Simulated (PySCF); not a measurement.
Gas-phase reaction: GaOH + 2 ClO + H2O ⇌ GaHCl2 + 2 HO2

Method: PySCF energies (xtb for GFN2) plus ideal-gas RRHO corrections (1 bar). † marks an energy on the PBE0/def2-TZVP geometry and frequencies; other levels use their own. 6-31G* has spherical d functions here. Open shells (unrestricted): ClO (multiplicity 2, electronic degeneracy 4), HO2 (multiplicity 2); the rest are closed-shell singlets. GFN2 has no spin-polarisation term. Spin-orbit splitting is ignored; it lowers the true energy and changes the entropy of ClO. B3LYP is the form with VWN-RPA correlation. Ga: all electrons, no relativistic terms. GaOH, GaHCl2: computed as isolated molecules; such fragments, hydroxides, amides, oligomers or adducts are transient or little studied in the gas. The harmonic model lacks anharmonicity and excited electronic states, which grow with temperature; levels with a mode under 35 cm⁻¹ are left out. Warning, point group unlike the PBE0 one: GaOH (GFN2-xTB).

```tsv
level	ΔE electronic, kJ	ΔH°(298 K), kJ	ΔS°(298 K), J/K	ΔG°(2000 K), kJ
B3LYP/6-31G*	-123	-124	-132	136
BLYP/def2-TZVP†	-28	-29	-132	232
GFN2-xTB	48	40	-112	262
M06-2X/def2-TZVP†	-86	-88	-132	174
PBE0/def2-QZVP†	-76	-78	-132	184
PBE0/def2-TZVP	-92	-93	-132	168
r2SCAN/def2-TZVP†	-95	-96	-132	165
ωB97X-V/def2-TZVP†	-109	-110	-132	152
```
ΔH° is lowest at B3LYP/6-31G* and highest at GFN2-xTB. No reference value is set beside these.
